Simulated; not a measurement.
Reactions of F2GaH3Si (`[F][Ga]([F])[SiH3]`).

Isolated molecules relaxed with PBE0-D4/def2-TZVP; ΔE leaves out vibrations. CBS: MP2 limit from def2 TZ/QZ plus the TZ coupled-cluster correction, frozen cores. This one scheme is used for every species, atoms too. DFT in def2-TZVPP. No spin–orbit coupling; open shells (•) take unrestricted orbitals. Spin–orbit coupling would lower the free atoms: a little for F, Si; clearly for Ga. For Ga, Se outer-core shells are correlated without core-valence functions, so the limit isn't a true one: a few kJ/mol of doubt a bond, and 10 to 20 or more in all where bonds break to atoms. Scalar relativity is left out up to krypton. One conformer a species, not always the lowest.

| reaction | CCSD(T)/CBS(def2) (eV) |
| --- | --- |
| `[F][Ga]([F])[SiH3]` → 2 F• + Ga• + 3 H• + Si• | ? |
| `[F][Ga]([F])[SiH3]` + HCl → `[F][Ga]([SiH3])[Cl]` + H–F | ? |
| `[F][Ga]([F])[SiH3]` + `N[SiH3]` → `N[SiH2][Ga]([F])[SiH3]` + H–F | 0.87 |
| `[F][Ga]([F])[SiH3]` + H₂O → `[OH][Ga]([F])[F]` + SiH₄ | ? |
| `[F][Ga]([F])[SiH3]` + `C=C=C=O` → `O=C=C=C[SiH3]` + `[F][GaH][F]` | 0.32 |
| `[F][Ga]([F])[SiH3]` + `NBF` → `FBN[SiH3]` + `[F][GaH][F]` | -0.11 |
| `[F][Ga]([F])[SiH3]` + CH₄ → `[CH3][Ga]([F])[SiH3]` + H–F | 1.04 |
| `[F][Ga]([F])[SiH3]` + `[SiH3]C[SeH]` → `[SiH3]C[Se][SiH3]` + `[F][GaH][F]` | -0.29 |
| `[F][Ga]([F])[SiH3]` + NH₃ → `[NH2][Ga]([F])[F]` + SiH₄ | -0.04 |
| `[F][Ga]([F])[SiH3]` + CH₃OH → `C[O][Ga]([F])[F]` + SiH₄ | -0.07 |

(1) Fill in the missing values. (Best estimate.)

Largest T1 diagnostic: 0.018, for `C=C=C=O`.

Results:

(1) The calculation gave: `[F][Ga]([F])[SiH3]` → 2 F• + Ga• + 3 H• + Si•: +22.46 eV; `[F][Ga]([F])[SiH3]` + HCl → `[F][Ga]([SiH3])[Cl]` + H–F: -0.35 eV; `[F][Ga]([F])[SiH3]` + H₂O → `[OH][Ga]([F])[F]` + SiH₄: -0.08 eV.

Wall times of runs on species here (2 to 12 atoms): PBE0-D4/def2-TZVPP single point (22 runs), 0.15 to 9 s each on 2 to 4 threads, plus one NVIDIA H100 GPU for one of the runs; PBE0-D4/def2-TZVP vibrational analysis (20 runs), 0.8 s to 5.2 min each on 2 to 4 threads. They ran on various AMD EPYC, Arm Neoverse and Intel Xeon processors (where recorded). Some hosts and some GPUs were shared, so the times are rough. The program was a development build.
